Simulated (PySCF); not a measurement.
Species: C5H7F3O.
Atom-mapped SMILES: `[F:1][CH:2]([F:3])[C@@H:4]1[CH2:5][O:6][C@H:7]([F:8])[CH2:9]1` (hydrogens: H10 on C2; H11 on C4; H12, H13 on C5; H14 on C7; H15, H16 on C9)

The same species was optimised twice, with GFN2-xTB and with PBE0-D3(BJ)/def2-SVP (PySCF), and the same property calculations (PySCF, gas phase) were run on both structures.

```
     coordinate  GFN2-xTB  PBE0-D3(BJ)/def2-SVP  change
      C2–C4 (Å)     1.527                 1.514  -0.013
      C7–C9 (Å)     1.527                 1.516  -0.011
      C4–C5 (Å)     1.541                 1.533  -0.008
      C7–F8 (Å)     1.395                 1.386  -0.009
      C4–C9 (Å)     1.533                 1.529  -0.004
      C5–O6 (Å)     1.427                 1.423  -0.004
      O6–C7 (Å)     1.366                 1.370  +0.004
      C2–F3 (Å)     1.355                 1.353  -0.002
      F1–C2 (Å)     1.356                 1.355  -0.001
   C2–C4–C9 (°)     110.6                 112.4    +1.8
   F1–C2–F3 (°)     106.0                 107.5    +1.5
   C5–C4–C9 (°)     103.3                 102.0    -1.3
   C2–C4–C5 (°)     110.9                 112.1    +1.2
   F1–C2–C4 (°)     110.4                 109.3    -1.1
   C5–O6–C7 (°)     109.8                 110.8    +1.0
   O6–C7–C9 (°)     107.1                 106.2    -0.9
   F3–C2–C4 (°)     110.2                 109.6    -0.6
F1–C2–C4–C5 (°)       -62                   -64      -2
```

Rotational constants: A = 2701, B = 1189, C = 1050 MHz (GFN2-xTB) against A = 2647, B = 1236, C = 1077 MHz (PBE0-D3(BJ)/def2-SVP). Point groups within 0.08 Å: C1 and C1. Atoms that the bonding makes alike are paired by their places after alignment.

On the GFN2-xTB structure: lowest singlet, TDDFT (eV) 7.66 [B3LYP/def2-SVPD]; lowest triplet, Tamm–Dancoff (eV) 7.55 [B3LYP/def2-SVPD]; isotropic polarisability (au) 63.1 [B3LYP/def2-SVPD]; HOMO (eV) -8.47 [B3LYP/def2-SVPD]; LUMO (eV) 0.16 [B3LYP/def2-SVPD]; dipole (D) 2.44 [B3LYP/def2-SVPD].

What do these properties become on the PBE0-D3(BJ)/def2-SVP structure?

```tsv
property	level	on GFN2-xTB	on PBE0-D3(BJ)/def2-SVP	change
lowest singlet, TDDFT (eV)	B3LYP/def2-SVPD	7.66	7.59	-0.07
lowest triplet, Tamm–Dancoff (eV)	B3LYP/def2-SVPD	7.55	7.47	-0.08
isotropic polarisability (au)	B3LYP/def2-SVPD	63.1	63.3	+0.2
HOMO (eV)	B3LYP/def2-SVPD	-8.47	-8.40	+0.07
LUMO (eV)	B3LYP/def2-SVPD	0.16	0.15	-0.01
dipole (D)	B3LYP/def2-SVPD	2.44	2.58	+0.14
energy, GFN2-xTB geometry as zero (kcal/mol)	B3LYP/def2-SVPD	0.0	0.2	+0.2
```

The heavy atoms differ by 0.065 Å rms after alignment. Among bonds between heavy atoms C2–C4 changes most (-0.013 Å). Changes are differences of the printed values. Neither structure is proved a minimum here.

Wall time of the runs with 16 atoms in the input: PBE0-D3(BJ)/def2-SVP geometry optimisation, 2.6 min; TDDFT B3LYP/def2-SVPD (2 runs), 1.9 to 4 min each. They ran on one thread of Arm Neoverse N1 or Arm Neoverse V1. Each time covers all that its run computed. The hosts were shared, so the times are rough.
